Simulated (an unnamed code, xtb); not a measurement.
# CH5ClGeSi: which of two isomers lies lower

Structure I: `[SiH3][CH2][Ge][Cl]`, a singlet. Structure II: `C[SiH2][Ge][Cl]`, a singlet. Both are isolated molecules in the gas phase, relaxed with r2SCAN-D4/def2-SVP, each in the lowest conformer that the search found.

Problem. Estimate E(II) − E(I) at the level CCSD(T)/def2-SVP + ΔMP2/def2-TZVPP.

Solution. Not settled: CCSD(T)/def2-SVP + ΔMP2/def2-TZVPP gives E(II) − E(I) = +1.86 kcal/mol, but this leans on the basis-set step: CCSD(T) alone gives +0.73 kcal/mol.

Level by level:

```tsv
level	geometry	E(II) − E(I) (kcal/mol)	departure from the last row (kcal/mol)	job, with rough time for the two
GFN2-xTB	GFN2-xTB	+6.41	+4.56	optimisation
HF/STO-3G	GFN2-xTB	+0.28	−1.57	single point, 0.44 s
r2SCAN-D4/def2-SVP//GFN2-xTB	GFN2-xTB	+0.50	−1.35	single point, 2.6 s
r2SCAN-D4/def2-SVP	r2SCAN-D4/def2-SVP	−0.53	−2.39	optimisation, 74 s
HF/def2-SVP	r2SCAN-D4/def2-SVP	+0.40	−1.45	part of the CCSD(T) run
MP2/def2-SVP	r2SCAN-D4/def2-SVP	+2.37	+0.52	part of the CCSD(T) run
CCSD(T)/def2-SVP	r2SCAN-D4/def2-SVP	+0.73	−1.12	single point
CCSD(T)/def2-SVP + ΔMP2/def2-TZVPP	r2SCAN-D4/def2-SVP	+1.86		single point, 27 s
```

As drawn, II has 1 Ge–Si, 1 C–H in place of 1 C–Ge, 1 Si–H.

r2SCAN-D4/def2-SVP puts the two in the other order. HF/STO-3G, HF/def2-SVP find them nearly level. The largest departure from CCSD(T)/def2-SVP + ΔMP2/def2-TZVPP is that of GFN2-xTB, 4.56 kcal/mol. The last row adds to CCSD(T) the change of the MP2 difference between the two basis sets, here +1.12 kcal/mol.

With harmonic frequencies from r2SCAN-D4/def2-SVP (ideal gas, rigid rotor, one conformer each, 298.15 K, 1 atm): on the last row, ΔE + ΔZPE = +3.37 kcal/mol. A mode under 50 cm⁻¹ makes harmonic enthalpies and free energies unreliable, so none is given.

The correlated steps freeze 20 core orbitals; the filled d shell of Ge is correlated, in a basis made for valence electrons. Codes used: unnamed code, xtb 6.7.1; the last row on 2 threads of Intel(R) Xeon(R) 6975P-C (Granite Rapids) on a shared host.
